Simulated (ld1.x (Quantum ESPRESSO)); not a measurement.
## Pseudopotential generation for iron: PAW, PBE, scalar-relativistic.

| Item | Value |
| --- | --- |
| Element | Fe |
| Generator | ld1.x (Quantum ESPRESSO) 7.5 |
| Type | PAW |
| Functional | PBE |
| Relativity | scalar-relativistic |
| Frozen core | [Ne] |
| Valence charge | 16 |
| Reference configuration | 3s2 3p6 3d6 4s2 4p0 |
| Partial waves | 3s (bound): rcut 1.25, rcutus 1.30 bohr; 4s (bound): rcut 1.25, rcutus 1.30 bohr; 3p (bound): rcut 1.25, rcutus 1.55 bohr; 4p (bound, empty): rcut 1.25, rcutus 1.55 bohr; 3d (bound): rcut 1.70, rcutus 1.95 bohr; 3d channel at 0.25 Ry: rcut 1.70, rcutus 1.95 bohr |
| Local potential | all-electron potential smoothed inside 1.45 bohr (lloc = -1) |
| Core correction | Bessel-smoothed model core inside 1.30 bohr |
| Augmentation charge | PSQ, inside the norm-conserving radii |

All-electron outer shells of the reference configuration (PBE, scalar-relativistic, ld1.x):

```tsv
shell	level (eV)	outermost node (bohr)	outermost maximum (bohr)
2s	-819.73	0.08	0.22
2p	-698.45	–	0.18
3s	-94.02	0.33	0.70
3p	-60.04	0.30	0.72
3d	-7.50	–	0.71
4s	-5.29	1.00	2.41
4p	-1.33	1.10	3.33
```

What the tests gave:

- Configuration tests: test run stopped at test 4 of 7 (negative norm?), 1 before it not solved; not counted: 3s2 3p6 3d5 4s0 4p0 (solver errors, printed error -2029 eV)
- Lowest eigenvalue of the overlap operator: -0.20 (s channel); it is negative, so in a basis up to 400 Ry S is not positive definite and the file is unfit for use
- Density cutoff estimated by the generator: 242 Ry

The ghost test of this file was not conclusive. Its overlap operator is not positive definite in a basis up to 400 Ry (lowest eigenvalue s -0.20), so the file is unfit for use: the generalised eigenproblem breaks down once the basis is large enough, and its test numbers describe a broken file.

Generation and tests took about 1.9 s on one core of a shared server CPU.
